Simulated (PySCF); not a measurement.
Z-matrix (Å, degrees):
```
C
Si 1 1.8180
H 2 1.4885 1 110.19
H 2 1.4885 3 108.75 1 120.86
H 2 1.4885 3 108.75 4 118.28
Si 1 1.8180 5 148.97 2 179.81
H 6 1.4885 1 110.19 5 146.71
H 6 1.4885 7 108.75 1 120.86
H 6 1.4885 7 108.75 8 118.28
```
Charge 0, spin multiplicity 3.

Question: Give the highest occupied spin orbital, dipole moment and total energy at the level PySCF with PBE0-D3(BJ)/def2-TZVP.

Answer: 
| Item | Value |
|---|---|
| highest occupied spin orbital | -7.29 eV |
| dipole moment | 0.00 D |
| total energy | -620.3099 Ha |
